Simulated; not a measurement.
ReO3(CH3) (CH₃O₃Re). Total charge 0; singlet. Geometry PBE0-D4/def2-SVP, basis def2-TZVP.

```tsv
run	HOMO (eV)	LUMO (eV)
A	-12.44	-0.63
B	-8.42	-3.63
C	-12.10	-0.68
D	-7.94	-3.57
E	-9.69	-2.89
F	-8.04	-3.65
```

In the def2 sets Re takes a core potential; there is no spin–orbit coupling. LC-ωPBE has ω = 0.4 bohr⁻¹.

Question: The runs used BLYP, LC-ωPBE, PBE, PBE0, r2SCAN, ωB97X-V. Estimate which is which.

Answer: A LC-ωPBE (range-separated); B r2SCAN (0 % exact exchange); C ωB97X-V (range-separated); D BLYP (0 % exact exchange); E PBE0 (25 % exact exchange); F PBE (0 % exact exchange). Exact exchange lowers occupied and raises empty levels; among semilocal functionals meta-GGAs tend to open the gap a little, and such runs are hard to tell apart. The gap grows from 4.37 eV (BLYP) to 11.82 eV (LC-ωPBE).

Cost: 6 timed runs behind this (inputs of 8 atoms) took 1.8 to 7 s of wall time each (median 2.8 s), on 4 threads of Arm Neoverse V1. The hosts were shared, so the times are rough. The program was a development build.
